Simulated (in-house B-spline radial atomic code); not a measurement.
The fermium ion Fm⁸⁺: [Rn] (5f5/2)6

All numbers are computed (Dirac-Hartree-Fock, average of the jj configuration; Fermi nucleus of rms radius 5.88517 fm) with a B-spline radial code for spherical atoms, not measured.

Screening seen three ways: the hydrogenic charge with the same mean radius, Z_r = [3n² - l(l+1)]/(2<r>), the one with the same energy, Z_e = n√(-2ε), and Slater's rules. Values are occupation-weighted means over j. An effective charge above Z reflects the relativistic contraction of the inner shells.

```
shell  electrons   ε (eV)  <r> (bohr)     Z_r     Z_e  Slater
   1s          2  -143170     0.01201  124.95  102.58   99.70
   2s          2   -27941     0.04946  121.30   90.63   95.85
   2p          6   -23105     0.04713  106.08   82.42   95.85
   3s          2    -7432      0.1293  104.41   70.12   88.75
   3p          6  -6077.2      0.1344   93.01   63.40   88.75
   3d         10  -4793.8      0.1248   84.16   56.31   78.85
   4s          2  -2131.8      0.2789   86.04   50.07   72.25
   4p          6  -1677.6       0.301   76.42   44.42   72.25
   4d         10  -1195.5      0.3139   66.90   37.50   60.85
   4f         14  -743.95      0.3043   59.15   29.58   49.45
   5s          2  -610.48      0.5685   65.96   33.49   42.35
   5p          6  -458.89      0.6351   57.47   29.04   42.35
   5d         10  -287.88      0.7314   47.17   23.00   28.85
   6s          2  -190.03       1.171   46.10   22.42   17.15
   6p          6     -143       1.356   39.10   19.45   17.15
   5f          6   -142.1      0.9083   34.68   16.16   20.25
```

The least bound orbital is 6p3/2 at -134.8 eV, and it is also the most diffuse (<r> = 1.412 bohr).

For the 1s electron the small component carries 15.5 % of the norm, the zero-frequency Breit interaction raises the level by 687.8 eV, self-energy by 496.5 eV, and vacuum polarisation lowers it by 141.1 eV.

The run behind this took 1.8 s of wall time on one thread (processor not recorded).
